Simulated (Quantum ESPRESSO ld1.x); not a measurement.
Question: The mean radii <r> (bohr) of the occupied orbitals of an atom or ion are listed with their occupations. Calculated with ld1.x of Quantum ESPRESSO 7.5: Dirac Kohn-Sham, revPBE, spin-unpolarised, spherical densities, point nucleus.

orbital  occ.      <r>
1s1/2       2  0.01386
2s1/2       2  0.05744
2p1/2       2  0.04660
2p3/2       4  0.05670
3s1/2       2   0.1495
3p1/2       2   0.1406
3p3/2       4   0.1588
3d3/2       4   0.1370
3d5/2       6   0.1424
4s1/2       2   0.3256
4p1/2       2   0.3242
4p3/2       4   0.3605
4d3/2       4   0.3578
4d5/2       6   0.3688
4f5/2       6   0.3596
4f7/2       8   0.3651
5s1/2       2   0.6822
5p1/2       2   0.7111
5p3/2       4   0.7897
5d3/2       4   0.8879
5d5/2       6   0.9156
6s1/2       2    1.481
6p1/2       2    1.633
6p3/2       4    1.822
5f5/2       1    1.377

Name the element and its charge. Open shells, if any, fill j = l - 1/2 first.

Answer: Z = 91, protactinium, charge +4: Pa4+ in [Rn] 5f1. The 1s radius gives Z: for a bare nucleus <r> = (2 gamma + 1)/(2Z) with gamma = sqrt(1 - (Z/c)^2), 0.01371 bohr for Z = 91, and screening makes it slightly larger (0.01386 here). The occupations add up to 87, and the charge is Z minus that.

The run behind this took 2.4 s of wall time on one thread (processor not recorded).
